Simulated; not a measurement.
Stretching the Sn1–H2 bond in H2OSn (SMILES [OH][SnH]) (multiplicity 1 held, fragments rigid). Energies count from the point at 1.803 Å.
Geometry at that point (charge 0, multiplicity 1):
```xyz
4

Sn    -0.18386    -0.15026     0.19526
H     -1.45521     0.01474    -1.07213
O      1.21528     0.79939    -0.86933
H      0.92596     1.10307    -1.73634
```

Restricted levels (R-, RO-) in cc, def2 and unpolarised 6-31G sets keep to the state of the molecule at rest. Active spaces are followed from a long bond inwards. Levels need not reach the same state.

Cores are frozen in the correlated methods. Filled d and f shells under p-block atoms count as core.

The values were computed with an electronic-structure code (Gaussian basis) for Hartree–Fock, density functionals and correlated methods.  In def2 rows elements past Kr take small-core potentials, without spin–orbit coupling.

R-PBE/def2-TZVPP gives 355.2 kJ/mol for the energy at R = 5.769 Å.

Task: Predict the shift from PBE, with its sign, for: R-r2SCAN/def2-TZVPP, R-wB97X-V/def2-TZVPP, R-MP2/def2-TZVPP, R-CCSD(T)/def2-TZVPP, SC-NEVPT2 on CASSCF(2,2)/def2-TZVPP, FIC-MRCISD+Q on CASSCF(2,2)/def2-TZVPP.

Result: R-r2SCAN/def2-TZVPP 32.5; R-wB97X-V/def2-TZVPP 165.5; R-MP2/def2-TZVPP 40.2; R-CCSD(T)/def2-TZVPP -160.5; SC-NEVPT2 on CASSCF(2,2)/def2-TZVPP -96.6; FIC-MRCISD+Q on CASSCF(2,2)/def2-TZVPP -79.1 kJ/mol. 3 of 6 lie above PBE; the widest gap is to R-wB97X-V/def2-TZVPP. Restricted coupled cluster breaks down at so long a bond: the R-CCSD(T) value, well below both multireference levels, is a failure of the method and not the bond's true energy.

Doubts at one or more of the structures used: a restricted determinant that unrestricted orbitals would lower (R-PBE/def2-TZVPP, R-r2SCAN/def2-TZVPP, R-wB97X-V/def2-TZVPP, R-MP2/def2-TZVPP, R-CCSD(T)/def2-TZVPP); other coupled-cluster roots lie near (R-CCSD(T)/def2-TZVPP); T1 above 0.05 (R-CCSD(T)/def2-TZVPP).

The program is a code for electronic structure.
